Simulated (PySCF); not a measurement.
**How methods differ on the excitation energy of Cf⁺**

Cf⁺ [Rn] 5f10 7s1 (high-spin determinant) → Cf⁺ [Rn] 5f9 7s2 (high-spin determinant), as a difference of total energies. All numbers are calculated (PySCF 2.14, the spin-free X2C one-electron Hamiltonian (Gaussian nucleus), in cc-pVDZ-X2C (9s8p6d4f1g, 100 functions)). Correlated levels: valence: [Xe] 4f14 5d10 frozen. The calculations carry no spin-orbit coupling.

```json
{"method": "UHF", "excitation energy (eV)": "0.137"}
{"method": "MP2 (valence)", "excitation energy (eV)": "1.774"}
{"method": "SCS-MP2 (valence)", "excitation energy (eV)": "1.650"}
{"method": "CCSD (valence)", "excitation energy (eV)": "1.269"}
{"method": "CCSD(T) (valence)", "excitation energy (eV)": "1.354"}
```

Problem. How much does correlation contribute at CCSD(T) (valence)?

Solution. 1.354 − (0.137) = 1.217 eV, measured against UHF.

A first-order spin-orbit estimate (lowest level to lowest level, LS coupling) adds 0.152 eV.

One determinant can mix LS terms or lose the atom's symmetry, so its energy needn't be that of a pure term.
